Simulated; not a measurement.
Species: Er3+. Configuration: [Xe] 4f11 (the NIST ground configuration). All-electron calculation, Dirac Kohn-Sham, PBEsol, spin-unpolarised, spherical densities, point nucleus; open shells fill j = l - 1/2 first. Program: a radial shooting solver on a logarithmic mesh with Libxc functionals.

Radial electron density D(r) = 4 pi r^2 rho(r):

```
   r/bohr * D(r) (the largest magnitude, 121, reaches the edge; | marks zero)
 0.001329 |   *
 0.001772 |     *
 0.002364 |        *
 0.003178 |             *
 0.004239 |                  *
 0.005653 |                          *
 0.007601 |                                 *
  0.01014 |                                       *
  0.01352 |                                          *
  0.01803 |                                         *
  0.02425 |                                     *
  0.03234 |                                      *
  0.04313 |                                              *
  0.05799 |                                                      *
  0.07734 |                                                   *
   0.1032 |                                          *
   0.1387 |                                            *
    0.185 |                                                *
   0.2467 |                                  *
   0.3317 |                      *
   0.4424 |                          *
   0.5901 |                      *
   0.7933 |           *
    1.058 |      *
    1.411 |   *
    1.897 | *
    2.531 *
    3.375 *
    4.538 *
```

D(r) has 4 maxima, at r = 0.0141, 0.0628, 0.175, 0.475 bohr, and minima at 0.0273, 0.114, 0.337 bohr, inside which lie 2.02, 11.19, 29.57 electrons.

The run behind this needed 0.25 s of wall time on one thread (processor not recorded).
